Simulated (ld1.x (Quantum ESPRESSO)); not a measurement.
# Ni TM: all-electron and pseudo phase curves

```json
{"Element": "Ni (Z = 28)", "Generator": "ld1.x (Quantum ESPRESSO) 7.5", "Type": "norm-conserving Troullier–Martins (Kleinman–Bylander form)", "Functional": "PBE", "Relativity": "scalar-relativistic", "Frozen core": "[Ne] 3s2", "Valence charge": "16", "Reference configuration": "3p6 3d8 4s2 4p0", "Partial waves": "3p (bound): rc 1.25 bohr; 3d (bound): rc 1.70 bohr; 4s (bound): rc 1.90 bohr", "Local potential": "the s channel", "Core correction": "a·sin(br)/r model core, default radius (core density twice the valence density)"}
```

The phase is arctan(r·u′/u) with u = r·R(r), unwrapped; energies in Ry, scanned from -7 to 5 Ry. A pole is an energy at which the radial function vanishes at the test radius. The pseudo phase is shifted by a multiple of π to meet the all-electron one at the reference energy, and phase errors are pseudo minus all-electron; the curves can meet again beyond the range given. Levels narrower than the energy grid can be missing from the lists of poles.

```
channel  radius (bohr)  reference energy (Ry)  poles, all-electron  poles, pseudo  unbroken range about the reference energy with phases within 0.05 rad  phase error 1 Ry above the reference energy (rad)
      s           2.06                  -0.41                 3.57           3.13                                                              below 4.0                                             -0.011
      p           2.06                  -5.25          -5.19, 4.93          -5.19                                                             below -1.5                                             +0.008
      d           2.06                  -0.65                -0.38          -0.37                                                              below 0.6                                             +0.038
```

Phases in the d channel:

```json
{"E (Ry)": "-7.00", "all-electron": "1.391", "pseudo": "1.393"}
{"E (Ry)": "-6.48", "all-electron": "1.385", "pseudo": "1.386"}
{"E (Ry)": "-5.96", "all-electron": "1.377", "pseudo": "1.379"}
{"E (Ry)": "-5.44", "all-electron": "1.368", "pseudo": "1.371"}
{"E (Ry)": "-4.92", "all-electron": "1.358", "pseudo": "1.361"}
{"E (Ry)": "-4.40", "all-electron": "1.346", "pseudo": "1.350"}
{"E (Ry)": "-3.88", "all-electron": "1.331", "pseudo": "1.336"}
{"E (Ry)": "-3.36", "all-electron": "1.313", "pseudo": "1.319"}
{"E (Ry)": "-2.84", "all-electron": "1.290", "pseudo": "1.297"}
{"E (Ry)": "-2.32", "all-electron": "1.255", "pseudo": "1.266"}
{"E (Ry)": "-1.80", "all-electron": "1.198", "pseudo": "1.212"}
{"E (Ry)": "-1.28", "all-electron": "1.053", "pseudo": "1.077"}
{"E (Ry)": "-0.76", "all-electron": "-0.421", "pseudo": "-0.405"}
{"E (Ry)": "-0.24", "all-electron": "-1.661", "pseudo": "-1.643"}
{"E (Ry)": "0.28", "all-electron": "-1.818", "pseudo": "-1.782"}
{"E (Ry)": "0.80", "all-electron": "-1.920", "pseudo": "-1.859"}
{"E (Ry)": "1.32", "all-electron": "-2.037", "pseudo": "-1.929"}
{"E (Ry)": "1.84", "all-electron": "-2.218", "pseudo": "-2.013"}
{"E (Ry)": "2.36", "all-electron": "-2.564", "pseudo": "-2.130"}
{"E (Ry)": "2.88", "all-electron": "-3.223", "pseudo": "-2.313"}
{"E (Ry)": "3.40", "all-electron": "-3.890", "pseudo": "-2.625"}
{"E (Ry)": "3.92", "all-electron": "-4.240", "pseudo": "-3.129"}
{"E (Ry)": "4.44", "all-electron": "-4.417", "pseudo": "-3.675"}
{"E (Ry)": "4.96", "all-electron": "-4.520", "pseudo": "-4.040"}
```

The run behind this took 1.3 s (wall time) on one thread (processor not recorded).
